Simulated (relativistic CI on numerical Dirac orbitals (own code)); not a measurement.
Mt74+: sensitivity of the levels to the model

Base calculation: Dirac-Coulomb-Breit CI, KLI orbitals optimised for each configuration, model QED, unscaled Slater integrals.

Configurations in the expansion (outside the closed core [Ar] 3d10): 4s2 4p5, 4s2 4p4 4d, 4s 4p6, 4s2 4p4 4f, 4s 4p5 4d, 4s 4p5 4f, 4s2 4p3 4d 4f, 4s 4p4 4d2, 4p6 4d, 4p6 4f, 4p5 4d2, 4p4 4d3, 4p4 4d2 4f. Double excitations out of closed p, d and f shells are left out; levels of such configurations are missing from the list, as are those of other unlisted configurations, and high levels can miss mixing partners.

Variants: (1) valence Slater integrals scaled by 0.9; (2) only the first 3 configurations; (3) non-relativistic limit. Shifts of the energy above 4s2 4p5 2P°_3/2, in eV, for the lowest level and the first level of each name with at least 55 % of one term (blank where a level changes its place among those of its configuration and J or its character, or is not in the variant):

```csv
Level,Base,Δ(1),Δ(2),Δ(3)
4s2 4p5 2P°_3/2,0.00,0.00,0.00,0.00
4s2 4p4 4d 2D_3/2,303.48,,,
4s2 4p4 4d 4F_9/2,427.46,+1.33,+1.40,-177.08
4s2 4p4 4d 2P_1/2,435.77,+0.69,+2.46,-184.85
4s2 4p4 4d 2D_5/2,450.57,-0.87,+1.93,
4s2 4p4 4f 4D°_1/2,765.25,+0.87,,-171.67
4s2 4p5 2P°_1/2,798.48,-0.25,-1.66,-798.48
4s2 4p4 4f 4G°_11/2,811.91,+0.34,,-224.96
4s2 4p4 4f 2F°_7/2,821.48,-0.64,,
4s 4p6 2S_1/2,1010.24,+3.01,+4.45,-858.41
4s2 4p4 4d 4D_1/2,1066.22,+2.73,+2.40,
4s2 4p4 4d 2G_7/2,1082.90,+0.98,+1.09,
```

At this charge energies of transitions that change n are usually good to better than 1 %, and those within a shell (Δn = 0) to a few per cent.

Ionisation energy from the two ground configurations alone: base 5933.07 eV. The NIST ASD value (theoretical) is 5930 eV.

LS names give the leading component of a level, which can be under half, so a name can repeat, a term be missing and a line seem to break the LS rules.

Run times: 4 timed runs behind this needed 0.07 to 2.3 s of wall time each, on one thread of AMD EPYC 9R45 (Zen 5) or Arm Neoverse N1. The hosts were shared with other jobs, which can slow a run.
